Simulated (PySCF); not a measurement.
Structure problem from calculated spectra and properties.

Formula: C5H14OP; charge +1.

| Property | Result |
| --- | --- |
| 1H NMR | chemical shifts (computed TMS as zero) by class: 5.86 (2 H), 4.93 (2 H), 2.35 (2 H), 1.93 (2 H), 1.50 (1 H), 1.43 (3 H), 1.31 (2 H) ppm [GIAO KT2/pcSseg-1] |
| 13C NMR | chemical shifts (computed TMS as zero) by class: 58.4 (1 C), 30.2 (1 C), 29.5 (1 C), 17.3 (1 C), 16.1 (1 C) ppm [GIAO KT2/pcSseg-1] |
| Triplet | lowest triplet excitation (Tamm–Dancoff): 6.80 eV [TDA B3LYP/def2-SVPD] |
| XPS | P2p3/2 143.5, C1s 293.8, C1s 294.5, C1s 295.0, C1s 296.1, C1s 297.6, O1s 543.8, P1s 2157.1 eV [ΔSCF SCAN, pcX-2 on the ionised atom, pcseg-1 elsewhere, spin-free X2C, 2p3/2 from a spin–orbit splitting computed afterwards within the 2p shell] |
| Polarisability | 87.0 au [B3LYP/def2-SVPD] |
| Rotational structure | rotational constants A, B, C: 6.557, 0.742, 0.694 GHz [PBE0-D3(BJ)/def2-SVP] |

The electronic properties come from PySCF, for the isolated species, density fitting. Levels stand in brackets. Geometry: PBE0-D3(BJ)/def2-SVP, one conformer, isolated ion. Each NMR value is the plain mean over a class of atoms that symmetry, rotation or inversion makes alike.

Question: Give a SMILES that accounts for the data.

Answer: Numbering: `[CH3:1][CH2:2][CH2:3][CH2:4][PH2+:5][CH2:6][OH:7]`. 5 carbons fall into 5 classes; from least to most shielded: carbinol carbon (C–OH) [C6] (58.4 ppm), chain CH2 carbon [C3] (30.2 ppm), chain CH2 carbon [C2] (29.5 ppm), sp3 carbon bound to phosphorus [C4] (17.3 ppm), methyl carbon [C1] (16.1 ppm). Hydrogen classes from least to most shielded: 2 H on a phosphonium phosphorus, P5 (5.86 ppm, a mean of values up to 0.5 ppm apart in this geometry), 2 H on a carbinol carbon (C–OH), C6 (4.93 ppm), 2 H on an sp3 carbon bound to phosphorus, C4 (2.35 ppm), 2 H on a chain CH2 carbon, C3 (1.93 ppm, a mean of values up to 0.6 ppm apart in this geometry), 1 H on an alcohol oxygen, O7 (1.50 ppm), 3 H on a methyl carbon, C1 (1.43 ppm, a mean of values up to 0.5 ppm apart in this geometry), 2 H on a chain CH2 carbon, C2 (1.31 ppm). The core levels belong to: P2p3/2 143.5 eV, phosphonium phosphorus [P5]; C1s 293.8 eV, methyl carbon [C1]; C1s 294.5 eV, chain CH2 carbon [C2]; C1s 295.0 eV, chain CH2 carbon [C3]; C1s 296.1 eV, sp3 carbon bound to phosphorus [C4]; C1s 297.6 eV, carbinol carbon (C–OH) [C6]; O1s 543.8 eV, alcohol oxygen [O7]; P1s 2157.1 eV, phosphonium phosphorus [P5]. The optimised geometry has point group C1 and is an asymmetric top. Structure: `CCCC[PH2+]CO`. The assignments are read from this structure; whether some other isomer fits the data as well wasn't checked.

Run times: 4 timed runs behind this (inputs of 21 atoms) needed 49 s to 7.3 min of wall time each, on one thread of Intel Xeon Platinum 8488C. For example: KT2/pcSseg-1 NMR shielding, 49 s; PBE0-D3(BJ)/def2-SVP geometry optimisation, 82 s; TDDFT B3LYP/def2-SVPD, 7.3 min. Each time covers all that its run computed. The hosts were shared with other jobs, which can slow a run.
